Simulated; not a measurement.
Reactions of `C#CC(C)(N)N`.

Calculated with an electronic-structure code (gas phase, PBE0-D4/def2-TZVP geometries, no zero-point term in ΔE). CCSD(T)/CBS adds triple-zeta CCSD(T) − MP2 to the extrapolated MP2 energy (def2 sets, frozen cores). This one scheme is used for every species, atoms too. For atomizations the MP2-based limit and the directly extrapolated one differ by several kJ/mol either way, and by 10 to 25 for some Ge, Se and Sn compounds, so smaller differences from it don't rank the levels. DFT in def2-TZVPP. B3LYP here is the variant with VWN-RPA as its local correlation; programs differ in this. Open shells (•) are unrestricted, without spin–orbit coupling. Spin–orbit coupling would lower the free atoms: a little for C. One conformer a species, not always the lowest.

| reaction | CCSD(T)/CBS(def2) (eV) |
| --- | --- |
| `C#CC(C)(N)N` + `C[SiH2]SS` → `C#CSS[SiH2]C` + `CC(N)N` | 0.17 |
| `C#CC(C)(N)N` + `CC` → `C#CCC` + `CC(N)N` | 0.01 |
| `C#CC(C)(N)N` → `C/N=C\C=N\C` | ? |
| `C#CC(C)(N)N` + H₂ → `CC(N)N` + `C#C` | -0.39 |
| `C#CC(C)(N)N` + H₂ → `C#CC(C)N` + NH₃ | -0.76 |
| `C#CC(C)(N)N` + H₂S → `C#CC(C)(N)S` + NH₃ | -0.08 |
| `C#CC(C)(N)N` → 4 C• + 8 H• + 2 N• | 57.91 |
| `C#CC(C)(N)N` + H–F → `CC(N)(N)F` + `C#C` | ? |

Fill in the missing values. (Best estimate.)

The program gave: `C#CC(C)(N)N` → `C/N=C\C=N\C`: -0.25 eV; `C#CC(C)(N)N` + H–F → `CC(N)(N)F` + `C#C`: +0.02 eV.

Largest T1 diagnostic: 0.013, for `C#C`.

Wall-clock times of runs on species here (2 to 14 atoms): PBE0-D4/def2-TZVPP single point (15 runs), 0.05 to 6 s each on 2 to 4 threads, plus one NVIDIA H100 GPU for one of the runs; PBE0-D4/def2-TZVP vibrational analysis (13 runs), 0.15 s to 3.6 min each on 2 to 4 threads. They ran on various AMD EPYC, Arm Neoverse and Intel Xeon processors (where recorded). Some hosts and some GPUs were shared, and the program was a development build.
